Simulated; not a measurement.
Values are calculated unless marked as measured or tabulated.
The seaborgium ion Sg3+, configuration [Xe] 4f14 5d10 5f14 6s1.5 6p6 6d3 7p0.5 (fractional occupations, a model configuration). Code: a radial shooting solver on a logarithmic mesh with Libxc functionals. Model: scalar-relativistic Kohn-Sham, LDA (Slater exchange, Perdew-Wang correlation), spin-polarised, spherical densities, finite nucleus; open shells are filled with parallel spins first (spin-orbit coupling, left out, can overturn this in heavy ions); Fermi nuclear charge, rms radius 5.97 fm (estimated from 0.836 A^(1/3) + 0.57 fm).

Normalised radial functions P(r) = r R(r), r in bohr:

```
   r/bohr * 5f up, o 5f down, + 6d up (the largest magnitude, 1.19, reaches the edge; | marks zero, & curves that meet)
0.0008945                             &
 0.001222                             &
 0.001683                             &
 0.002299                             &
 0.003166                             &
 0.004326                             &
 0.005957                             &
 0.008138                             &
  0.01121                             &
  0.01531                             &
  0.02108                             &+
  0.02881                             & +
  0.03935                             |& +
  0.05419                             | & +
  0.07404                             |   &
    0.102                             |  +    &
   0.1393                            +|            &
   0.1918                        +    |              &
   0.2621                        +    |         &
   0.3609                         &   | +
    0.493         o*                  |       +
    0.679  &                          |    +
   0.9276      &                +     |
    1.277             + &             |
    1.745           +           &     |
    2.384               +           & |
    3.283                      +      &
    4.485                           + &
    6.177                             &
    8.438                             &
```

5f up: eigenvalue -62.397 eV, 1 radial node at r = 0.332 bohr, <r> = 0.858 bohr, 90 % of the charge inside 1.32 bohr. 5f down: eigenvalue -61.703 eV, 1 radial node at r = 0.332 bohr, <r> = 0.852 bohr, 90 % of the charge inside 1.31 bohr. 6d up: eigenvalue -32.614 eV, 3 radial nodes at r = 0.128, 0.329, 0.798 bohr, <r> = 1.92 bohr, 90 % of the charge inside 2.83 bohr.

Time and hardware: the calculation behind this needed 0.39 s of wall time on one thread (processor not recorded).
